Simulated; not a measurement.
Results of a calculation; reference values are marked as such.
Task: The mean radii <r> (bohr) of the occupied orbitals of an atom or ion are listed with their occupations. Code: a radial shooting solver on a logarithmic mesh with Libxc functionals. Model: Dirac Kohn-Sham, PBEsol, spin-unpolarised, spherical densities, point nucleus.

| orbital | occ. | <r> |
|---|---|---|
| 1s1/2 | 2 | 0.01119 |
| 2s1/2 | 2 | 0.04610 |
| 2p1/2 | 2 | 0.03660 |
| 2p3/2 | 4 | 0.04864 |
| 3s1/2 | 2 | 0.1211 |
| 3p1/2 | 2 | 0.1130 |
| 3p3/2 | 4 | 0.1345 |
| 3d3/2 | 4 | 0.1151 |
| 3d5/2 | 6 | 0.1211 |
| 4s1/2 | 2 | 0.2607 |
| 4p1/2 | 2 | 0.2575 |
| 4p3/2 | 4 | 0.2978 |
| 4d3/2 | 4 | 0.2904 |
| 4d5/2 | 6 | 0.3017 |
| 4f5/2 | 6 | 0.2827 |
| 4f7/2 | 8 | 0.2880 |
| 5s1/2 | 2 | 0.5246 |
| 5p1/2 | 2 | 0.5384 |
| 5p3/2 | 4 | 0.6217 |
| 5d3/2 | 4 | 0.6716 |
| 5d5/2 | 6 | 0.6989 |
| 6s1/2 | 2 | 1.130 |
| 6p1/2 | 2 | 1.241 |
| 6p3/2 | 4 | 1.501 |
| 5f5/2 | 5.57143 | 0.9077 |
| 5f7/2 | 7.42857 | 0.9341 |
| 7s1/2 | 2 | 3.041 |
| 6d3/2 | 0.8 | 2.277 |
| 6d5/2 | 1.2 | 2.471 |
| 7p1/2 | 0.333333 | 3.937 |
| 7p3/2 | 0.666667 | 5.045 |

Name the element and its charge. Open shells, if any, are shared by 2j + 1.

Result: Z = 104, rutherfordium, charge 0: Rf in [Rn] 5f13 6d2 7s2 7p1. The 1s radius gives Z: for a bare nucleus <r> = (2 gamma + 1)/(2Z) with gamma = sqrt(1 - (Z/c)^2), 0.01107 bohr for Z = 104, and screening makes it slightly larger (0.01119 here). The occupations add up to 104, and the charge is Z minus that.

Time and hardware: the run behind this needed 0.26 s of wall time on one thread (processor not recorded).
